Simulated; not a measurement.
Consider the ligand exchange at the Hf–Se bond: `[Cl][Hf]([Cl])([Cl])[SeH]` + `C=CC[TeH]` → `C=CC[Te][Hf]([Cl])([Cl])[Cl]` + H₂Se.

Computed with an electronic-structure code on PBE0-D4/def2-TZVP structures; ΔE is electronic, products minus reactants. CCSD(T)/CBS is the MP2 limit (def2-TZVPP, def2-QZVPP) plus CCSD(T) − MP2 in def2-TZVPP, frozen cores. Functionals use def2-TZVPP. Elements past krypton have def2 core potentials. For Hf, Se, Te outer-core shells are correlated without core-valence functions, which leaves a few kJ/mol of doubt a bond. Scalar relativity is left out up to krypton. One conformer a species, not always the lowest.

CCSD(T)/CBS gives -0.29 eV.

**Question.** Another level gave -0.26 eV. Which?
A. CAM-B3LYP-D4/def2-TZVPP
B. CAM-B3LYP/def2-TZVPP
C. r2SCAN0-D4/def2-TZVPP
D. LDA (SPW92)/def2-TZVPP

**Answer.** C. r2SCAN0-D4 -0.26, LDA (SPW92) -0.38, CAM-B3LYP-D4 -0.14, CAM-B3LYP 0.00 eV.

Largest T1 diagnostic among the species: 0.014.

From PBE to PBE0 (25 % exact exchange), in def2-TZVPP and without D4, ΔE moves by −0.04 eV. In def2-TZVPP, CCSD(T) changes the Hartree–Fock value by −0.43 eV (the triples alone add −0.09 eV) and MP2 changes it by −0.59 eV.

CCSD(T)/CBS has its own doubt, a few kJ/mol and more with outer-core shells, so smaller differences from it don't rank the levels.

Wall times of runs on species here: PBE0-D4/def2-TZVP vibrational analysis (4 runs), 4.5 s to 4.4 min each. They ran on 2 to 4 threads of AMD EPYC 7R13 or Arm Neoverse V2 (where recorded), plus one NVIDIA H100 GPU for one of the runs. Some shared hosts and GPUs; development build.
